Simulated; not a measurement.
Values are calculated unless marked as measured or tabulated.
All-electron atom: At67+ in [Ar]. Level of theory: Dirac Kohn-Sham, PBE, spin-unpolarised, spherical densities, finite nucleus; Fermi nuclear charge, rms radius 5.5391 fm (a radial shooting solver on a logarithmic mesh with Libxc functionals).

Unscreened Slater integrals over Kohn-Sham orbitals (cm^-1). Large and small components are both included.

| integral | value |
|---|---|
| F0(3p3/2,3p3/2) | 1239600 |
| F2(3p3/2,3p3/2) | 613490 |
| F0(3p3/2,3p1/2) | 1294300 |
| G2(3p3/2,3p1/2) | 609930 |
| F0(3p3/2,3s1/2) | 1252300 |
| G1(3p3/2,3s1/2) | 805840 |
| F0(3p3/2,2p3/2) | 1641100 |
| F2(3p3/2,2p3/2) | 435270 |
| G0(3p3/2,2p3/2) | 176010 |
| G2(3p3/2,2p3/2) | 193010 |
| F0(3p1/2,3p1/2) | 1361100 |
| F0(3p1/2,3s1/2) | 1309300 |
| G1(3p1/2,3s1/2) | 802000 |
| F0(3p1/2,2p3/2) | 1771800 |
| G2(3p1/2,2p3/2) | 194910 |
| F0(3s1/2,3s1/2) | 1268700 |
| F0(3s1/2,2p3/2) | 1652800 |
| G1(3s1/2,2p3/2) | 170770 |
| F0(2p3/2,2p3/2) | 3299200 |
| F2(2p3/2,2p3/2) | 1568800 |

Timing: the calculation behind this took 0.05 s (wall time) on one thread (processor not recorded).
